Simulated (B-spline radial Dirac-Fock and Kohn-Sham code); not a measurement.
**Run log: Lr⁶⁺**

ΔSCF core binding energies without Breit or QED terms, calculated with an atomic code on a B-spline grid. Keys: rel is the Hamiltonian (dirac, or spin-free x2c and nr, where L3 and M5 stand for the whole 2p and 3d shells), method is hf or an exchange,correlation pair (spin-unpolarised, also for the hole states), nuc the nuclear model, radius_factor scales its radius, rmax is the box in bohr, h the logarithmic mesh step, order the B-spline order, points the quadrature points per cell, c_factor scales the speed of light, and damp, ndamp, maxit and tol steer the iteration. The run stops when the commutator error falls below 10·tol·max(1, Z/10), or the numerical noise floor, and the energy has settled to about 1e-8 Ha; the virial ratio is −V/T.

Input (task.json):

```json
{"items": [{"Z": 103, "q": 6, "cfg": [[1, 0, 2], [2, 0, 2], [2, 1, 6], [3, 0, 2], [3, 1, 6], [3, 2, 10], [4, 0, 2], [4, 1, 6], [4, 2, 10], [4, 3, 14], [5, 0, 2], [5, 1, 6], [5, 2, 10], [5, 3, 11], [6, 0, 2], [6, 1, 6]], "A": 266, "rrms": 5.9465, "do": "settings", "holes": ["K", "L3", "M5"],
  "settings": [{"rel": "dirac", "method": "hf", "nuc": "sphere", "radius_factor": 1.0, "rmax": 80.0, "h": 0.3, "order": 8, "points": 10, "c_factor": 1.0, "maxit": 60, "damp": 0.2, "ndamp": 3, "tol": 1e-08}]}]}
```

Command: `python xray2_run.py task.json out`

Ground-state iterations:

```
iter   energy (Ha)        error
   1   -37663.90558780  5.88e+00
   2   -37688.06421736  9.56e-01
   3   -37696.96640147  3.61e-01
   4   -37698.27307375  1.69e-01
   5   -37698.38366153  1.39e-01
   6   -37698.64440987  2.76e-03
   7   -37698.64447578  3.13e-04
   8   -37698.64447736  1.17e-04
   9   -37698.64447752  7.37e-06
  10   -37698.64447752  2.16e-07
```

The ground state converged in 10 iterations, with total energy -37698.64448 Ha, virial ratio 1.76043 and highest orbital energy -102.82 eV. ΔSCF binding energies: K (1s) 154156.6 eV, L3 (2p3/2) 22541.1 eV, M5 (3d5/2) 4987.2 eV.
